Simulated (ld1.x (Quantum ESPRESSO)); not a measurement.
**At (Z = 85) RRKJ: all-electron and pseudo phase curves**

| Item | Value |
| --- | --- |
| Element | At (Z = 85) |
| Generator | ld1.x (Quantum ESPRESSO) 7.5 |
| Type | norm-conserving RRKJ (Kleinman–Bylander form) |
| Functional | LDA (PZ) |
| Relativity | scalar-relativistic |
| Frozen core | [Xe] 4f14 5d10 |
| Valence charge | 7 |
| Reference configuration | 6s2 6p5 |
| Partial waves | 6p (bound): rc 1.60 bohr; 6s (bound): rc 1.70 bohr |
| Local potential | the s channel |
| Core correction | none |
| rho0 | 0.01 |

The phase is arctan(r·u′/u) with u = r·R(r), unwrapped; energies in Ry, scanned from -3 to 5 Ry. A pole is an energy at which the radial function vanishes at the test radius. The pseudo phase is shifted by a multiple of π to meet the all-electron one at the reference energy, and phase errors are pseudo minus all-electron; the curves can meet again beyond the range given. Levels narrower than the energy grid can be missing from the lists of poles.

```json
{"channel": "s", "radius (bohr)": "1.85", "reference energy (Ry)": "-1.45", "poles, all-electron": "3.59", "poles, pseudo": "3.02", "unbroken range about the reference energy with phases within 0.05 rad": "below 4.7", "phase error 1 Ry above the reference energy (rad)": "-0.005"}
{"channel": "p", "radius (bohr)": "1.85", "reference energy (Ry)": "-0.50", "poles, all-electron": "none", "poles, pseudo": "none", "unbroken range about the reference energy with phases within 0.05 rad": "below 0.8", "phase error 1 Ry above the reference energy (rad)": "-0.030"}
```

Note: ghost state, extra bound levels that the all-electron valence spectrum of the same l lacks: p at -716.6 eV. A true bound ghost makes a file unfit for plane-wave use.

Phases in the s channel:

```json
{"E (Ry)": "-3.00", "all-electron": "0.861", "pseudo": "0.853"}
{"E (Ry)": "-2.52", "all-electron": "0.638", "pseudo": "0.631"}
{"E (Ry)": "-2.04", "all-electron": "0.260", "pseudo": "0.257"}
{"E (Ry)": "-1.56", "all-electron": "-0.266", "pseudo": "-0.266"}
{"E (Ry)": "-1.08", "all-electron": "-0.730", "pseudo": "-0.731"}
{"E (Ry)": "-0.60", "all-electron": "-1.020", "pseudo": "-1.024"}
{"E (Ry)": "-0.12", "all-electron": "-1.193", "pseudo": "-1.200"}
{"E (Ry)": "0.36", "all-electron": "-1.302", "pseudo": "-1.311"}
{"E (Ry)": "0.84", "all-electron": "-1.376", "pseudo": "-1.388"}
{"E (Ry)": "1.32", "all-electron": "-1.430", "pseudo": "-1.444"}
{"E (Ry)": "1.80", "all-electron": "-1.472", "pseudo": "-1.488"}
{"E (Ry)": "2.28", "all-electron": "-1.505", "pseudo": "-1.524"}
{"E (Ry)": "2.76", "all-electron": "-1.532", "pseudo": "-1.555"}
{"E (Ry)": "3.24", "all-electron": "-1.556", "pseudo": "-1.583"}
{"E (Ry)": "3.72", "all-electron": "-1.576", "pseudo": "-1.610"}
{"E (Ry)": "4.20", "all-electron": "-1.595", "pseudo": "-1.636"}
{"E (Ry)": "4.68", "all-electron": "-1.613", "pseudo": "-1.663"}
```

Run time: the run behind this took 1.6 s (wall time) on one thread (processor not recorded).
